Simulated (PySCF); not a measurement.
## Shifts of the heteroatoms

Cartesian coordinates in Å; atom numbers follow the order of the lines, from 1:
```xyz
16

F     2.630   -0.959    0.521
C     2.221   -0.151   -0.502
O     1.320    0.792   -0.079
C     0.026    0.417    0.145
C    -0.361   -0.902    0.394
C    -1.711   -1.188    0.601
C    -2.667   -0.176    0.578
C    -2.265    1.141    0.346
C    -0.925    1.440    0.127
H     1.786   -0.797   -1.287
H     3.098    0.398   -0.877
H     0.387   -1.693    0.461
H    -2.011   -2.220    0.797
H    -3.720   -0.409    0.747
H    -3.005    1.945    0.330
H    -0.590    2.461   -0.064
```

- σ from GIAO-CAM-B3LYP/pcSseg-1
- geometry from PBE0-D3(BJ)/def2-SVP
- couplings computed with B3LYP/pcJ-1 (spin–dipole term only in couplings to heteroatoms)
- code: PySCF
- equivalent nuclei averaged, no relativistic terms, a single conformation, no solvent

**Question.** Where does 19F resonate?

**Answer.** 
| atoms | environment | σ (ppm) | δ (ppm) |
| --- | --- | --- | --- |
| F1 | fluorine on an sp3 carbon | 345.1 | -141.5 |

Shieldings were converted by a linear fit to measured shifts: 19F: δ = 117.23 − 0.777σ +9.6 on sp3 carbon (rms 6.5 ppm, 15 shifts vs CFCl3, solution or neat liquid). A few per cent of atoms miss by over 2 rms, more outside the fitted compound classes. Couplings are scaled by factors fitted to measured values: 2J(H,H) × 0.91 (rms 0.6 Hz), 3J(H,H) × 0.91 (rms 0.4 Hz, 0.5 with 2 outliers), 1J(C,F) × 0.77 (rms 7.3 Hz), 3J(C,F) × 1.48 (rms 1.3 Hz); all others are unscaled and can be 10–30 % off.

Couplings (the largest are listed; each averaged over equivalent pairs): 1J(F1,C2) = -221.4 Hz, 2J(F1,H10) = 61.2 Hz, 2J(F1,O3) = -36.4 Hz, 3J(F1,C4) = -6.6 Hz.

On a 400 MHz spectrometer 19F resonates near 376.4 MHz, so 1 ppm is 376.4 Hz.

Wall times with 16 atoms in the input: CAM-B3LYP/pcSseg-1 NMR shielding, 32 s; B3LYP/pcJ-1 indirect spin-spin coupling, 82 s. They ran on one thread (processor not recorded). Each time covers all that its run computed.
